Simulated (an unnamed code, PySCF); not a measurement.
Al(F)3(NH3) (AlF₃H₃N), SMILES N.[F][Al]([F])[F] (of its parts, which are bonded in the computed structure), neutral, multiplicity 1. Atoms are numbered in the order given.

```xyz
8

Al     0.0000     0.0000     0.2617
F      1.4234     0.8218     0.5618
F      0.0000    -1.6436     0.5618
F     -1.4234     0.8218     0.5618
N      0.0000     0.0000    -1.7489
H     -0.8295     0.4789    -2.1095
H      0.0000    -0.9579    -2.1095
H      0.8295     0.4789    -2.1095
```
Charge 0, spin multiplicity 1.

Geometry: B3LYP-D3(BJ)/def2-SVP.

Vertical ionisation energy (IE) and electron affinity (EA) in eV. Rows of orbital energies are one-electron estimates. Where ΔSCF, EOM or ADC give a negative EA the extra electron is unbound and the value depends on the basis.

| level | IE | EA |
|---|---|---|
| −ε(HOMO), −ε(LUMO), B3LYP/def2-TZVP (PySCF) | 10.03 | 0.92 |
| ΔSCF, CAM-B3LYP/def2-SVPD (unnamed code), final states of multiplicity 2 and 2 | ___ | ___ |

Question: Complete the blanks. (Estimate from the structure and the level; the computed values follow.)

Answer: 
- ΔSCF, CAM-B3LYP/def2-SVPD (unnamed code), final states of multiplicity 2 and 2, IE: 13.45
- ΔSCF, CAM-B3LYP/def2-SVPD (unnamed code), final states of multiplicity 2 and 2, EA: -0.39

Question: What vertical singlet–triplet gap does ΔSCF give with CAM-B3LYP/def2-SVPD (unnamed code)? (Estimate from the structure and the level; the computed values follow.)

Answer: 9.08 eV (triplet above singlet where positive).
